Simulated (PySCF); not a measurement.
An unknown is described by computed data only.

Formula: C7H12O4.

| Item | Value |
| --- | --- |
| Rotational structure | rotational constants A, B, C: 1.990, 0.596, 0.537 GHz [GFN2-xTB] |
| NMR, other nuclei | isotropic shieldings of nuclei other than C and H, by class: -78 (1 O), -77 (1 O), 103 (1 O), 151 (1 O) ppm [GIAO PBE0/pcSseg-1] |
| 1H NMR | chemical shifts (computed TMS as zero) by class: 5.52 (1 H), 4.14 (3 H), 1.59 (1 H), 1.44 (1 H), 1.31 (3 H), 1.12 (3 H) ppm [GIAO PBE0/pcSseg-1] |
| 13C NMR | chemical shifts (computed TMS as zero) by class: 168.3 (1 C), 167.4 (1 C), 73.7 (1 C), 51.8 (1 C), 34.9 (1 C), 23.3 (1 C), 13.0 (1 C) ppm [GIAO PBE0/pcSseg-1] |
| Dipole | 2.46 D [PBE0/pcSseg-1] |

Electronic properties: PySCF, gas phase, density fitting. Levels stand in brackets. One conformer (not necessarily the lowest) at the GFN2-xTB geometry, without solvent, vibrations or thermal averaging. GFN2-xTB frequencies show an imaginary mode (48i cm⁻¹), so this geometry is no minimum at that level. Each NMR value is the plain mean over a class of atoms that symmetry, rotation or inversion makes alike.

Q: Propose a structure and show how it fits.

A: Numbering: `[CH3:1][CH2:2][C@@H:3]([CH3:4])[O:5][C:6](=[O:7])[C:8](=[O:9])[O:10][CH3:11]`. Its formula, C7H12O4, gives 2 degrees of unsaturation: 0 rings and 2 π bonds in the structure found. 7 carbons fall into 7 classes; from least to most shielded: ester carbonyl carbon [C8] (168.3 ppm), ester carbonyl carbon [C6] (167.4 ppm), sp3 carbon bound to oxygen [C3] (73.7 ppm), methoxy carbon [C11] (51.8 ppm), chain CH2 carbon [C2] (34.9 ppm), methyl carbon [C4] (23.3 ppm), methyl carbon [C1] (13.0 ppm). Hydrogen classes from least to most shielded: 1 H on an sp3 carbon bound to oxygen, C3 (5.52 ppm), 3 H on a methoxy carbon, C11 (4.14 ppm, a mean of values up to 1.7 ppm apart in this geometry), 1 H on a chain CH2 carbon, C2 (1.59 ppm), 1 H on a chain CH2 carbon, C2 (1.44 ppm), 3 H on a methyl carbon, C4 (1.31 ppm), 3 H on a methyl carbon, C1 (1.12 ppm). The other shieldings belong to: -78 ppm, ester carbonyl oxygen [O9]; -77 ppm, ester carbonyl oxygen [O7]; 103 ppm, ester single-bonded oxygen [O5]; 151 ppm, ester single-bonded oxygen [O10]. The optimised geometry has point group C1 and is an asymmetric top. Structure: `O=C(C(=O)OC)O[C@@H](CC)C`. Computed isomers that give other values at the same levels: `CCOC(=O)[C@H](C)OC(C)=O` (13C chemical shifts (computed TMS as zero) by class: 179.7 (1 C), 177.2 (1 C), 74.8 (1 C), 63.9 (1 C), 22.9 (1 C), 18.8 (1 C), 16.5 (1 C) ppm); `CCCCOC(=O)C(=O)OC` (13C chemical shifts (computed TMS as zero) by class: 165.4 (1 C), 164.0 (1 C), 67.0 (1 C), 55.0 (1 C), 37.4 (1 C), 24.5 (1 C), 16.7 (1 C) ppm); `CCCOC(=O)[C@@H](C)OC=O` (13C chemical shifts (computed TMS as zero) by class: 178.4 (1 C), 166.3 (1 C), 74.5 (1 C), 67.1 (1 C), 28.9 (1 C), 18.7 (1 C), 12.7 (1 C) ppm). The assignments are read from this structure; whether some other isomer fits the data as well wasn't checked. The mirror image fits equally.

Time and hardware: 4 timed runs behind this (PBE0/pcSseg-1 NMR shielding; inputs of 23 atoms) took 47 s to 2.4 min of wall time each, on one thread of Arm Neoverse V1 (where recorded). Some hosts were shared with other jobs, which can slow a run.
